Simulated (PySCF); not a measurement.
PySCF input (PW6B95/def2-TZVPD):

```python
from pyscf import gto, scf, dft

mol = gto.M(
    atom='''
    Ge   -0.01104719   -0.02428911    0.76784213
    Br    1.09411213   -1.62548576   -0.38711500
    Br   -1.08401184    1.64769295   -0.31491209
    ''',
    basis='def2-tzvpd',
    charge=1,
    spin=1,
    verbose=4,
)

mf = dft.UKS(mol, xc='pw6b95').density_fit(auxbasis='def2-universal-jkfit')
mf.grids.level = 3
mf.conv_tol = 1e-9
mf.max_cycle = 100
mf.max_memory = 1500
mf.kernel()
if not mf.converged:
    mf = mf.newton()
    mf.kernel(mf.make_rdm1())
for _ in range(2):
    mo, _, stable, _ = mf.stability(return_status=True)
    if stable:
        break
    mf.kernel(mf.make_rdm1(mo, mf.mo_occ))
mf.analyze()
```

Output:

```
PySCF version 2.14.0

[INPUT] verbose = 4
[INPUT] num. atoms = 3
[INPUT] num. electrons = 101
[INPUT] charge = 1
[INPUT] spin (= nelec alpha-beta = 2S) = 1
[INPUT] symmetry False subgroup None
[INPUT] Mole.unit = angstrom
[INPUT] Symbol           X                Y                Z      unit          X                Y                Z       unit  Magmom
[INPUT]  1 Ge    -0.011047190000  -0.024289110000   0.767842130000 AA   -0.020876163546  -0.045899765709   1.451011332603 Bohr   0.0
[INPUT]  2 Br     1.094112130000  -1.625485760000  -0.387115000000 AA    2.067572275265  -3.071722905780  -0.731541328711 Bohr   0.0
[INPUT]  3 Br    -1.084011840000   1.647692950000  -0.314912090000 AA   -2.048485493386   3.113688412877  -0.595097603414 Bohr   0.0

nuclear repulsion = 688.752832004448
number of shells = 56
number of NR pGTOs = 330
number of NR cGTOs = 168
basis = def2-tzvpd
ecp = {}

******** <class 'pyscf.df.df_jk.DFUKS'> ********
method = DFUKS
initial guess = minao
damping factor = 0
level_shift factor = 0
DIIS = <class 'pyscf.scf.diis.CDIIS'>
diis_start_cycle = 1
diis_space = 8
diis_damp = 0
SCF conv_tol = 1e-09
SCF conv_tol_grad = None
SCF max_cycles = 100
direct_scf = False
number electrons alpha = 51  beta = 50
XC library pyscf.dft.libxc version 7.1.2
    S. Lehtola, C. Steigemann, M. J. T. Oliveira, and M. A. L. Marques,  SoftwareX 7, 1–5 (2018)
XC functionals = pw6b95
    Y. Zhao and D. G. Truhlar,  J. Phys. Chem. A 109, 5656 (2005)
radial grids:
    Treutler-Ahlrichs [JCP 102, 346 (1995); DOI:10.1063/1.469408] (M4) radial grids

becke partition: Becke, JCP 88, 2547 (1988); DOI:10.1063/1.454033
pruning grids: <function nwchem_prune>
grids dens level: 3
symmetrized grids: False
atomic radii adjust function: <function treutler_atomic_radii_adjust>
small_rho_cutoff = 0
Set gradient conv threshold to 3.16228e-05
tot grids = 61488
******** <class 'pyscf.df.df.DF'> ********
auxbasis = def2-universal-jkfit
init E= -7226.15765644539
  alpha nocc = 51  HOMO = -0.240771538284095  LUMO = -0.105043630938885
  beta  nocc = 50  HOMO = -0.339245858920675  LUMO = -0.240771538284102

WARN: HOMO -0.240771538284095 >= LUMO -0.240771538284102

cycle= 1 E= -7228.20042974668  delta_E= -2.04  |g|= 0.586  |ddm|= 1.42
  alpha nocc = 51  HOMO = -0.539411039421645  LUMO = -0.407407504704989
[...]
  beta  nocc = 50  HOMO = -0.531739290606961  LUMO = -0.41110361791007
  HOMO = -0.510542385504  LUMO = -0.41110361791  gap/eV = 2.70587
Extra cycle  E= -7228.31875900581  delta_E= -1.18e-11  |g|= 7e-06  |ddm|= 1.98e-05
converged SCF energy = -7228.31875900581  <S^2> = 0.7561511  2S+1 = 2.0061417
uhf_internal: lowest eigs of H = [0.11322181 0.12137348 0.16551247]
<class 'pyscf.df.df_jk.DFUKS'> wavefunction is stable in the internal stability analysis
**** SCF Summaries ****
Total Energy =                       -7228.318759005809625
Nuclear Repulsion Energy =             688.752832004448464
One-electron Energy =               -11411.305994459238718
Two-electron Energy =                 3494.234403448980629
Two-electron Coulomb Energy =         3759.014598567627218
DFT Exchange-Correlation Energy =     -264.780195118646475
HOMO-LUMO gap [eV] =                     2.705866690358623
**** MO energy ****
                             alpha | beta                alpha | beta
MO #1   energy= -484.005817719774  | -484.004865845843  occ= 1 | 1
MO #2   energy= -484.005815251908  | -484.004863377874  occ= 1 | 1
MO #3   energy= -399.873455531453  | -399.872319652597  occ= 1 | 1
MO #4   energy= -63.0258221088151  | -63.0253020645777  occ= 1 | 1
MO #5   energy= -63.0258197543086  | -63.0252997105951  occ= 1 | 1
MO #6   energy= -56.7991102852252  | -56.7971081891627  occ= 1 | 1
MO #7   energy= -56.7991076966725  | -56.7971038185108  occ= 1 | 1
MO #8   energy= -56.7956990032451  | -56.7953605061563  occ= 1 | 1
MO #9   energy= -56.7956948797801  | -56.7953563901424  occ= 1 | 1
MO #10  energy= -56.7954951742518  | -56.7948930223889  occ= 1 | 1
MO #11  energy= -56.7954929313807  | -56.7948889179019  occ= 1 | 1
MO #12  energy= -50.3397972967135  | -50.3388691836397  occ= 1 | 1
MO #13  energy= -44.8208968962866  | -44.8204754271123  occ= 1 | 1
MO #14  energy= -44.8197994837933  | -44.8184567694295  occ= 1 | 1
MO #15  energy= -44.8185977293165  | -44.8178715229475  occ= 1 | 1
MO #16  energy= -9.05154821541392  | -9.05014384730383  occ= 1 | 1
MO #17  energy= -9.05154525432066  | -9.05013992610302  occ= 1 | 1
MO #18  energy= -6.86081839513496  | -6.85703057396888  occ= 1 | 1
MO #19  energy= -6.86081615366733  | -6.85702874288591  occ= 1 | 1
MO #20  energy= -6.85072883139095  | -6.85019762309073  occ= 1 | 1
MO #21  energy= -6.85072784196445  | -6.85019654868462  occ= 1 | 1
MO #22  energy= -6.85000885619409  | -6.8489910088262   occ= 1 | 1
MO #23  energy= -6.85000724701452  | -6.84898886786963  occ= 1 | 1
MO #24  energy= -6.62315825567154  | -6.62077530992256  occ= 1 | 1
MO #25  energy= -4.77947343017338  | -4.77774266604286  occ= 1 | 1
MO #26  energy= -4.77577970666385  | -4.77227143301226  occ= 1 | 1
MO #27  energy= -4.77242339333021  | -4.77208203051816  occ= 1 | 1
MO #28  energy= -2.94186310042813  | -2.93946394072884  occ= 1 | 1
MO #29  energy= -2.94184716169688  | -2.93945031627995  occ= 1 | 1
MO #30  energy= -2.93917674977613  | -2.93734243439397  occ= 1 | 1
MO #31  energy= -2.93916895174458  | -2.93733306512282  occ= 1 | 1
MO #32  energy= -2.93856551606312  | -2.93647805919076  occ= 1 | 1
MO #33  energy= -2.93855769678808  | -2.936471700819    occ= 1 | 1
MO #34  energy= -2.93085282105969  | -2.93034430244327  occ= 1 | 1
MO #35  energy= -2.93084820561233  | -2.93034019571872  occ= 1 | 1
MO #36  energy= -2.93083637571574  | -2.93031300978144  occ= 1 | 1
MO #37  energy= -2.9308319578281   | -2.93030866265905  occ= 1 | 1
MO #38  energy= -1.56985837501137  | -1.56750091874238  occ= 1 | 1
MO #39  energy= -1.56865825575587  | -1.56569939625995  occ= 1 | 1
MO #40  energy= -1.56653410057162  | -1.56552631393464  occ= 1 | 1
MO #41  energy= -1.56490497688495  | -1.56281568133942  occ= 1 | 1
MO #42  energy= -1.56397366597799  | -1.56153274684366  occ= 1 | 1
MO #43  energy= -1.04960584158196  | -1.03604508165751  occ= 1 | 1
MO #44  energy= -1.03134835508496  | -1.0171556985685   occ= 1 | 1
MO #45  energy= -0.767771851754438 | -0.746292663247675 occ= 1 | 1
MO #46  energy= -0.631286571330841 | -0.605882846393397 occ= 1 | 1
MO #47  energy= -0.574717182608248 | -0.563435385722479 occ= 1 | 1
MO #48  energy= -0.568042969237669 | -0.56212873905137  occ= 1 | 1
MO #49  energy= -0.543293215308521 | -0.539232073050956 occ= 1 | 1
MO #50  energy= -0.539428328870593 | -0.531739290606961 occ= 1 | 1
MO #51  energy= -0.510542385504261 | -0.41110361791007  occ= 1 | 0
MO #52  energy= -0.328867874406174 | -0.31630147400981  occ= 0 | 0
MO #53  energy= -0.252666851466769 | -0.241562784782132 occ= 0 | 0
MO #54  energy= -0.198286626711614 | -0.180585797473445 occ= 0 | 0
MO #55  energy= -0.14560086864375  | -0.143145121570443 occ= 0 | 0
MO #56  energy= -0.0950052098410319 | -0.0922079563076833 occ= 0 | 0
MO #57  energy= -0.0940447640151975 | -0.0917259143381471 occ= 0 | 0
MO #58  energy= -0.0939821426945717 | -0.0911725255095164 occ= 0 | 0
MO #59  energy= -0.0914687502912631 | -0.0890346798806895 occ= 0 | 0
MO #60  energy= -0.089829530439303 | -0.0876658563633501 occ= 0 | 0
MO #61  energy= -0.0757625433638669 | -0.0729705236938827 occ= 0 | 0
MO #62  energy= -0.0664819046243152 | -0.0643500905184936 occ= 0 | 0
MO #63  energy= -0.0652999267337023 | -0.0642314121010998 occ= 0 | 0
MO #64  energy= -0.0582688077778122 | -0.0554652595427667 occ= 0 | 0
MO #65  energy= -0.0418531232839756 | -0.0401777832294394 occ= 0 | 0
MO #66  energy= -0.0266755731594888 | -0.0209853992548129 occ= 0 | 0
MO #67  energy= -0.0170762657425598 | -0.014214464427135 occ= 0 | 0
MO #68  energy= -0.0061605848222781 | 0.0049607917128331 occ= 0 | 0
MO #69  energy= 0.00896837344472878 | 0.0118906404799043 occ= 0 | 0
MO #70  energy= 0.0173239165171523 | 0.0195009639398238 occ= 0 | 0
MO #71  energy= 0.0188434782959979 | 0.0245450048396287 occ= 0 | 0
MO #72  energy= 0.0325616448754529 | 0.0344073383366652 occ= 0 | 0
MO #73  energy= 0.0481257596609854 | 0.0491531461773143 occ= 0 | 0
MO #74  energy= 0.0564929157766306 | 0.0589376538894693 occ= 0 | 0
MO #75  energy= 0.0621237744578459 | 0.0662667094593395 occ= 0 | 0
MO #76  energy= 0.0760361975080967 | 0.0781518095612999 occ= 0 | 0
MO #77  energy= 0.0817749329425103 | 0.0863942804214996 occ= 0 | 0
MO #78  energy= 0.0865921282464968 | 0.0898663967681468 occ= 0 | 0
MO #79  energy= 0.129124885934914  | 0.134898408058665  occ= 0 | 0
MO #80  energy= 0.133835408534584  | 0.137970689377799  occ= 0 | 0
MO #81  energy= 0.155236777908276  | 0.157347152985448  occ= 0 | 0
MO #82  energy= 0.159803975297781  | 0.166308765633014  occ= 0 | 0
MO #83  energy= 0.176425726164763  | 0.179933599512753  occ= 0 | 0
MO #84  energy= 0.177232721495746  | 0.180305568620246  occ= 0 | 0
MO #85  energy= 0.205116542562346  | 0.208632889423316  occ= 0 | 0
MO #86  energy= 0.24140539135816   | 0.24519662345531   occ= 0 | 0
MO #87  energy= 0.253377694096853  | 0.258315108669784  occ= 0 | 0
MO #88  energy= 0.259940775242309  | 0.264628240977277  occ= 0 | 0
MO #89  energy= 0.262701138802818  | 0.265353755877052  occ= 0 | 0
MO #90  energy= 0.280856877882087  | 0.286459200642804  occ= 0 | 0
MO #91  energy= 0.285338516328008  | 0.288925832984765  occ= 0 | 0
MO #92  energy= 0.287555072623543  | 0.290105485507355  occ= 0 | 0
MO #93  energy= 0.288417126108246  | 0.298645616578819  occ= 0 | 0
MO #94  energy= 0.300503447271581  | 0.305057002345741  occ= 0 | 0
MO #95  energy= 0.322086032831952  | 0.326480639663938  occ= 0 | 0
MO #96  energy= 0.34048585877694   | 0.351351970756456  occ= 0 | 0
MO #97  energy= 0.354211040724088  | 0.359615854226536  occ= 0 | 0
MO #98  energy= 0.379482330058785  | 0.387900395653336  occ= 0 | 0
MO #99  energy= 0.382596509395073  | 0.388028513787949  occ= 0 | 0
MO #100 energy= 0.397502543449902  | 0.403332984541905  occ= 0 | 0
MO #101 energy= 0.411854452860515  | 0.418172414687462  occ= 0 | 0
MO #102 energy= 0.443161697203434  | 0.454344521105839  occ= 0 | 0
MO #103 energy= 0.460449094801471  | 0.467555346760178  occ= 0 | 0
MO #104 energy= 0.745517008603196  | 0.746654164487856  occ= 0 | 0
```
